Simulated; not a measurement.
Cr+, 23 electrons, occupied as [Ar] 3d3 4s2 (not the ground configuration). All-electron calculation, scalar-relativistic Kohn-Sham, MS2 meta-GGA, spin-polarised, spherical densities, finite nucleus; open shells are filled with parallel spins first; meta-GGA in the generalised Kohn-Sham scheme; Fermi nuclear charge, rms radius 3.6452 fm. Program: a radial shooting solver on a logarithmic mesh with Libxc functionals.

Local quantities along the radius. ELF = 1/(1 + alpha^2) is the electron localisation function; alpha = (tau - tau_W)/tau_unif compares the Pauli kinetic energy density with that of the uniform gas (summed over spins). tau is taken from the large components.

```
   r/bohr * ELF (the largest magnitude, 1, reaches the edge; | marks zero)
 0.003583 |                                                      *
 0.004666 |                                                      *
 0.006075 |                                                      *
 0.007975 |                                                      *
  0.01038 |                                                      *
  0.01352 |                                                      *
  0.01761 |                                                      *
  0.02311 |                                                      *
  0.03009 |                                                      *
  0.03918 |                                                     *
  0.05143 |                                                 *
  0.06697 |                                  *
   0.0872 |                 *
   0.1145 |               *
    0.149 |                             *
   0.1941 |                                          *
   0.2527 |                                             *
   0.3317 |                                 *
   0.4319 |        *
   0.5624 |               *
   0.7382 |                                         *
   0.9613 |                                           *
    1.252 |                                *
    1.643 |           *
    2.139 |          *
    2.786 |                                   *
    3.627 |                                                 *
    4.761 |                                                   *
      6.2 |                                                  *
    8.073 |                                       *
```

On this mesh the ELF has minima near r = 0.100, 0.49, 1.9 bohr, which separate the shells, and maxima near 0.25 (0.84), 0.84 (0.81), 4.8 (0.95).

Run time: the calculation behind this took 0.16 s (wall time) on one thread (processor not recorded).
